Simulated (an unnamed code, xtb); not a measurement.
Two structures of CH5F2GaSi

We compare a, a singlet given by its coordinates, with b, `C[SiH2][Ga]([F])[F]`, a singlet. Both are isolated molecules in the gas phase, relaxed with B3LYP-D3(BJ)/def2-SVP; the shapes shown needn't be the lowest conformers.

a (Å):

```yaml
atoms:
  - { symbol: C, position_ang: [-0.0326, 0.8949, -2.0511] }
  - { symbol: F, position_ang: [-1.1798, -1.3295, -1.0431] }
  - { symbol: F, position_ang: [1.3427, -0.1731, 0.5338] }
  - { symbol: Ga, position_ang: [1.0999, -0.5082, -1.1864] }
  - { symbol: Si, position_ang: [-1.6856, 0.1208, -1.7311] }
  - { symbol: H, position_ang: [-2.4717, -0.2562, -2.9332] }
  - { symbol: H, position_ang: [-2.5329, 0.7926, -0.7159] }
  - { symbol: H, position_ang: [0.2002, 1.0086, -3.1203] }
  - { symbol: H, position_ang: [0.1132, 1.8543, -1.5325] }
  - { symbol: H, position_ang: [1.9073, -1.7057, -1.7720] }
```

Close contacts (Å): C1–Ga4 2.00, C1–Si5 1.85, F2–Si5 1.68, F3–Ga4 1.77, Ga4–Si5 2.91, C1–H8 1.10, C1–H9 1.10, Ga4–H10 1.56, Si5–H6 1.49, Si5–H7 1.48.

b (Å):

```yaml
atoms:
  - { symbol: C, position_ang: [-1.5603, -0.2138, -0.7084] }
  - { symbol: F, position_ang: [0.2958, 0.4320, 2.8376] }
  - { symbol: F, position_ang: [2.9295, 0.7437, 1.7145] }
  - { symbol: Ga, position_ang: [1.2369, 0.4318, 1.3484] }
  - { symbol: Si, position_ang: [0.3004, 0.0573, -0.8308] }
  - { symbol: H, position_ang: [-1.9871, -0.3848, -1.7094] }
  - { symbol: H, position_ang: [-1.7885, -1.0883, -0.0800] }
  - { symbol: H, position_ang: [-2.0561, 0.6634, -0.2653] }
  - { symbol: H, position_ang: [0.6344, 1.2509, -1.6607] }
  - { symbol: H, position_ang: [0.9974, -1.1288, -1.4073] }
```

Quicker runs give these differences E(b) − E(a): GFN2-xTB −20.6 kcal/mol; HF/STO-3G +8.2 kcal/mol (at GFN2-xTB geometries); r2SCAN-D4/def2-SVP +1.0 kcal/mol (at GFN2-xTB geometries).

Task: Estimate which is lower in electronic energy at CCSD(T)/def2-SVP + ΔMP2/def2-TZVPP, and by roughly how much.

Result: The CCSD(T)/def2-SVP + ΔMP2/def2-TZVPP calculation puts structure a lower, by 6.2 kcal/mol.

How the difference moves with the method:

```csv
level,geometry,E(b) − E(a) (kcal/mol),departure from the last row (kcal/mol),"job, with rough time for the two"
GFN2-xTB,GFN2-xTB,−20.6,−26.8,optimisation
HF/STO-3G,GFN2-xTB,+8.2,+2.0,"single point, 0.44 s"
r2SCAN-D4/def2-SVP,GFN2-xTB,+1.0,−5.2,"single point, 2.5 s"
B3LYP-D3(BJ)/def2-SVP,B3LYP-D3(BJ)/def2-SVP,+2.6,−3.6,"optimisation, 65 s"
HF/def2-SVP,B3LYP-D3(BJ)/def2-SVP,+4.3,−1.9,part of the CCSD(T) run
MP2/def2-SVP,B3LYP-D3(BJ)/def2-SVP,+4.6,−1.6,part of the CCSD(T) run
CCSD(T)/def2-SVP,B3LYP-D3(BJ)/def2-SVP,+3.4,−2.9,single point
CCSD(T)/def2-SVP + ΔMP2/def2-TZVPP,B3LYP-D3(BJ)/def2-SVP,+6.2,,"single point, 27 s"
```

GFN2-xTB puts the two in the other order. The largest departure from CCSD(T)/def2-SVP + ΔMP2/def2-TZVPP is that of GFN2-xTB, 26.8 kcal/mol. The last row adds to CCSD(T) the change of the MP2 difference between the two basis sets, here +2.9 kcal/mol.

With harmonic frequencies from B3LYP-D3(BJ)/def2-SVP (ideal gas, rigid rotor, one conformer each, 298.15 K, 1 atm): on the last row, ΔE + ΔZPE = +7.7 kcal/mol. A mode under 50 cm⁻¹ makes harmonic enthalpies and free energies unreliable, so none is given.

The correlated steps freeze 17 core orbitals; the filled d shell of Ga is correlated, in a basis made for valence electrons. Codes used: unnamed code, xtb 6.7.1; the last row on 2 threads of Intel(R) Xeon(R) 6975P-C (Granite Rapids) on a shared host.
